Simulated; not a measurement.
Coupled-cluster diagnostics for the cluster Al₂Sb₂⁺.

Geometry of the doublet (PBE-D4/def2-SVP):

Cartesian coordinates in Å:
```
Al 0.233 0.913 1.407
Al -0.287 -1.594 0.280
Sb -1.483 0.624 -0.778
Sb 1.538 0.057 -0.909
```

In the def2 sets Sb takes a core potential; there is no spin–orbit coupling. Correlated methods freeze 18 core orbitals; core or outer-core shells of Sb are correlated, in sets that lack core-valence functions. In CCSD on the charge 1 doublet the largest single amplitude is 0.16, so its Hartree–Fock determinant may place the open shell otherwise than the density functionals do. The geometry of the doublet was relaxed on an unsound state (⟨S²⟩ 1.70, where a pure state has 0.75). Another isomer (doublet) lies 0.98 eV lower at PBE0-D4/def2-TZVP; other spin states weren't run for this one.

Q: Estimate the CCSD(T) correlation energy, the shares of MP2 and (T), T1 and the reference's ⟨S²⟩ for: charge 1, doublet, own geometry in def2-TZVP; and the rough time on 4 threads of Arm Neoverse V2 on a shared host.

A: 
```tsv
state	basis	correlation (eV)	MP2 share (%)	(T) share (%)	T1	⟨S²⟩ (pure)	wall time	remarks
charge 1, doublet, own geometry	def2-TZVP	-21.315	97.0	4.7	0.030	1.85 (0.75)	4.1 min	spin-contaminated (⟨S²⟩ 1.85)
```
Customary marks for T1 are 0.02 (closed shells), 0.045 (open shells) and about 0.05 (3d metals). T1 exceeds 0.02 in 1 of 1 rows and 0.045 in 0; the higher it lies, the less the single-reference result can be trusted.
